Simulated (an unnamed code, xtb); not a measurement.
BH8PSi2: which of two conformers lies lower

Structure a is `BP[SiH2][SiH3]`, a singlet and structure b is `BP[SiH2][SiH3]`, a singlet. Both are isolated molecules in the gas phase, relaxed with B3LYP-D3(BJ)/def2-SVP.

a (Å):

```csv
atom,x (Å),y (Å),z (Å)
B,0.6594,2.1339,0.8201
P,0.5165,1.0614,-0.6969
Si,-0.7377,-0.7143,-0.0670
Si,-0.7353,-2.2585,-1.8385
H,-0.3458,2.3903,1.4325
H,1.7040,2.6612,1.1023
H,1.8053,0.4916,-0.8819
H,-2.1072,-0.1753,0.1730
H,-0.2536,-1.3626,1.1884
H,-1.3174,-1.6218,-3.0553
H,-1.5307,-3.4721,-1.4877
H,0.6692,-2.6707,-2.1326
```

b (Å):

```xyz
12

B     2.1020   -2.6453   -0.7816
P     1.0090   -3.4379    0.4896
Si   -0.9674   -2.3438    0.4496
Si   -1.6067   -2.1525   -1.8061
H     3.2809   -2.5151   -0.5781
H     1.6362   -2.4030   -1.8657
H     1.5761   -3.1530    1.7596
H    -1.9661   -3.1450    1.2161
H    -0.8740   -0.9977    1.0896
H    -3.0662   -1.8494   -1.8852
H    -0.8460   -1.0516   -2.4622
H    -1.3343   -3.4348   -2.5165
```

Q: Estimate E(b) − E(a) at the level CCSD(T)/def2-SVP + ΔMP2/def2-TZVPP.

A: Too close to call at this level: CCSD(T)/def2-SVP + ΔMP2/def2-TZVPP gives E(b) − E(a) = −1.51 kJ/mol.

The same difference at several levels:

```json
{"level": "B3LYP-D3(BJ)/def2-SVP", "geometry": "B3LYP-D3(BJ)/def2-SVP", "E(b) − E(a) (kJ/mol)": "−2.21", "departure from the last row (kJ/mol)": "−0.70", "job, with rough time for the two": "optimisation, 49 s"}
{"level": "HF/def2-SVP", "geometry": "B3LYP-D3(BJ)/def2-SVP", "E(b) − E(a) (kJ/mol)": "+1.74", "departure from the last row (kJ/mol)": "+3.25", "job, with rough time for the two": "part of the CCSD(T) run"}
{"level": "MP2/def2-SVP", "geometry": "B3LYP-D3(BJ)/def2-SVP", "E(b) − E(a) (kJ/mol)": "−1.48", "departure from the last row (kJ/mol)": "+0.03", "job, with rough time for the two": "part of the CCSD(T) run"}
{"level": "CCSD(T)/def2-SVP", "geometry": "B3LYP-D3(BJ)/def2-SVP", "E(b) − E(a) (kJ/mol)": "−1.55", "departure from the last row (kJ/mol)": "−0.04", "job, with rough time for the two": "single point"}
{"level": "CCSD(T)/def2-SVP + ΔMP2/def2-TZVPP", "geometry": "B3LYP-D3(BJ)/def2-SVP", "E(b) − E(a) (kJ/mol)": "−1.51", "departure from the last row (kJ/mol)": "", "job, with rough time for the two": "single point, 14 s"}
```

The largest departure from CCSD(T)/def2-SVP + ΔMP2/def2-TZVPP is that of HF/def2-SVP, 3.25 kJ/mol. Levels run at GFN2-xTB geometries aren't shown. The last row adds to CCSD(T) the change of the MP2 difference between the two basis sets, here +0.04 kJ/mol.

With harmonic frequencies from B3LYP-D3(BJ)/def2-SVP (ideal gas, rigid rotor, one conformer each, 200 K, 1 atm): on the last row, ΔE + ΔZPE = −0.72 kJ/mol. A mode under 50 cm⁻¹ makes harmonic enthalpies and free energies unreliable, so none is given.

The correlated steps freeze 16 core orbitals. Programs: unnamed code; the last row on 2 threads of Intel(R) Xeon(R) 6975P-C (Granite Rapids) on a shared host.

Time and hardware: 14 timed runs behind this (inputs of 12 atoms), on 2 threads of Intel Xeon 6975P-C (Granite Rapids). The machines were shared, so the times are rough. The unnamed code was a development build.
